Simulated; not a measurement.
Values are calculated unless marked as measured or tabulated.
All-electron atom: Tc IV in [Ar] 3d10 4s2 4p5 4d4 5p1 (not the ground configuration).

Code: a radial shooting solver on a logarithmic mesh with Libxc functionals. Model: Dirac Kohn-Sham, LDA (Slater exchange, Perdew-Wang correlation), spin-unpolarised, spherical densities, point nucleus; open shells fill j = l - 1/2 first.

Energy parts (eV):
part                       energy
total                 -116411.039
kinetic                120898.193
electron-nucleus      -279909.954
Hartree                 45940.316
exchange-correlation    -3339.594

Orbitals (lengths in bohr, moments of r in powers of bohr):
orbital,occ.,eigenvalue (eV),<r^2>
1s1/2,2,-20870.91,0.001589
2s1/2,2,-3012.278,0.02637
2p1/2,2,-2782.782,0.01985
2p3/2,4,-2664.706,0.02121
3s1/2,2,-557.0019,0.1982
3p1/2,2,-468.7208,0.1952
3p3/2,4,-448.9408,0.2053
3d3/2,4,-292.1383,0.1891
3d5/2,6,-288.3295,0.1922
4s1/2,2,-110.8222,1.224
4p1/2,2,-84.3487,1.432
4p3/2,3,-81.1690,1.502
4d3/2,4,-41.0504,2.441
4d5/2,0,-40.6591,2.478
4f5/2,0,-11.9360,13.92
4f7/2,0,-11.9327,13.93
5s1/2,0,-30.8489,7.042
5p1/2,1,-24.3020,9.081
5p3/2,0,-23.7856,9.422
5d3/2,0,-14.7172,16.83
5d5/2,0,-14.6504,16.98
6p1/2,0,-11.1929,34.18
6p3/2,0,-11.0150,35.17

The highest occupied level is 5p1/2 at -24.302 eV. The configuration is held as typed, so some empty levels lie below it. The density falls to 0.001 e/bohr^3 at r = 3.94 bohr. Summed over all electrons, <r^2> = 32.36 bohr^2, which gives a Langevin (diamagnetic) susceptibility term of -25.6 x 10^-6 cm^3/mol.

Run time: the calculation behind this took 0.14 s (wall time) on one thread (processor not recorded).
